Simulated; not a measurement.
The numbers below are computed, except where a source is named.
All-electron atom: Cf67+ in [Ar] 3d10 4s2 4p1.

Code: a radial shooting solver on a logarithmic mesh with Libxc functionals. Model: scalar-relativistic Kohn-Sham, r2SCAN, spin-polarised, spherical densities, finite nucleus; open shells are filled with parallel spins first (spin-orbit coupling, left out, can overturn this in heavy ions); meta-GGA in the generalised Kohn-Sham scheme; Fermi nuclear charge, rms radius 5.84 fm (estimated from 0.836 A^(1/3) + 0.57 fm).

Energy parts (hartree):
part                       energy
total                 -28859.9976
kinetic                35657.4095
electron-nucleus      -68483.3472
Hartree                 4322.4918
exchange-correlation    -356.5516

Orbitals (lengths in bohr, moments of r in powers of bohr; <r^-3> diverges for s and p1/2; r(max) is where P^2 peaks):
[
 {"orbital": "1s up", "occ.": "1", "eigenvalue (hartree)": "-5145.859", "<1/r>": "138.0", "<r^-3>": "-", "r(max)": "0.007209"},
 {"orbital": "1s down", "occ.": "1", "eigenvalue (hartree)": "-5145.759", "<1/r>": "138.0", "<r^-3>": "-", "r(max)": "0.007209"},
 {"orbital": "2s up", "occ.": "1", "eigenvalue (hartree)": "-1115.465", "<1/r>": "32.67", "<r^-3>": "-", "r(max)": "0.04364"},
 {"orbital": "2s down", "occ.": "1", "eigenvalue (hartree)": "-1115.439", "<1/r>": "32.67", "<r^-3>": "-", "r(max)": "0.04364"},
 {"orbital": "2p up", "occ.": "3", "eigenvalue (hartree)": "-934.9276", "<1/r>": "26.27", "<r^-3>": "62810", "r(max)": "0.03800"},
 {"orbital": "2p down", "occ.": "3", "eigenvalue (hartree)": "-934.8673", "<1/r>": "26.27", "<r^-3>": "62800", "r(max)": "0.03800"},
 {"orbital": "3s up", "occ.": "1", "eigenvalue (hartree)": "-397.7104", "<1/r>": "12.19", "<r^-3>": "-", "r(max)": "0.1230"},
 {"orbital": "3s down", "occ.": "1", "eigenvalue (hartree)": "-397.6550", "<1/r>": "12.19", "<r^-3>": "-", "r(max)": "0.1230"},
 {"orbital": "3p up", "occ.": "3", "eigenvalue (hartree)": "-347.4350", "<1/r>": "10.43", "<r^-3>": "16390", "r(max)": "0.1268"},
 {"orbital": "3p down", "occ.": "3", "eigenvalue (hartree)": "-347.3684", "<1/r>": "10.43", "<r^-3>": "16390", "r(max)": "0.1269"},
 {"orbital": "3d up", "occ.": "5", "eigenvalue (hartree)": "-309.7093", "<1/r>": "9.587", "<r^-3>": "1721", "r(max)": "0.1036"},
 {"orbital": "3d down", "occ.": "5", "eigenvalue (hartree)": "-309.6374", "<1/r>": "9.588", "<r^-3>": "1721", "r(max)": "0.1036"},
 {"orbital": "4s up", "occ.": "1", "eigenvalue (hartree)": "-196.3647", "<1/r>": "5.964", "<r^-3>": "-", "r(max)": "0.2586"},
 {"orbital": "4s down", "occ.": "1", "eigenvalue (hartree)": "-195.8706", "<1/r>": "5.974", "<r^-3>": "-", "r(max)": "0.2585"},
 {"orbital": "4p up", "occ.": "1", "eigenvalue (hartree)": "-177.4362", "<1/r>": "5.311", "<r^-3>": "5929", "r(max)": "0.2729"},
 {"orbital": "4p down", "occ.": "0", "eigenvalue (hartree)": "-176.9232", "<1/r>": "5.317", "<r^-3>": "5946", "r(max)": "0.2728"}
]

The highest occupied level is 4p up at -4828.3 eV. For comparison, the ionisation energy in NIST's Atomic Spectra Database is 5190 eV (theoretical). In exact Kohn-Sham theory the highest level is minus the ionisation energy, but local and semilocal functionals leave it too shallow, through self-interaction and a potential that decays too fast; potentials with the right tail come closer. The electron density at the nucleus is 1.151e+07 e/bohr^3 (large components only).

Cost: the calculation behind this took 0.15 s (wall time) on one thread (processor not recorded).
